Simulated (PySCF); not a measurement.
B(F)3(HOMe) (CH₄BF₃O), SMILES CO.FB(F)F (of its parts, which are bonded in the computed structure), neutral, multiplicity 1. Atoms are numbered in the order given.

```xyz
10

B      0.2073     0.5582    -0.2457
F      1.3366     0.6278    -0.9886
F      0.1909     1.2224     0.9297
F     -0.9575     0.5879    -0.9481
C     -0.9042    -1.5789     0.9019
O      0.2863    -1.0741     0.2700
H     -1.7492    -1.5721     0.1988
H     -1.1074    -0.8942     1.7333
H     -0.7079    -2.5886     1.2865
H      0.5333    -1.6129    -0.4985
```
Charge 0, spin multiplicity 1.

The structure is a stationary point at r2SCAN-D4/def2-SVP. The structure was generated by enumeration; whether it is a known compound was not checked.

Two levels are set side by side: PBE/pcSseg-1 (PySCF) and KT2/pcSseg-1 (PySCF). GIAO shifts against BF3 (¹¹B), CFCl3 (¹⁹F), H2O (¹⁷O), TMS (¹H), TMS (¹³C) at the same level; non-relativistic, no solvent, atoms listed together averaged. Differences are taken from unrounded values.

```csv
quantity,KT2
δ(¹¹B) of B1 (ppm),-9.4
δ(¹³C) of C5 (ppm),57.1
δ(¹⁷O) of O6 (ppm),62.4
δ(¹H) of H10 (ppm),2.05
```

Question: What does PBE give, and how far is it from KT2? (An estimate is asked for; the answer gives what the named calculation found.)

Answer: 
```
quantity              PBE  PBE minus KT2
------------------  -----  -------------
δ(¹¹B) of B1 (ppm)  -10.2           -0.7
δ(¹³C) of C5 (ppm)   57.7            0.7
δ(¹⁷O) of O6 (ppm)   69.4            7.1
δ(¹H) of H10 (ppm)   2.04          -0.01
```

Rough cost on one machine, each run with all the roots and properties that it gave: KT2 against PBE within a factor of 2.
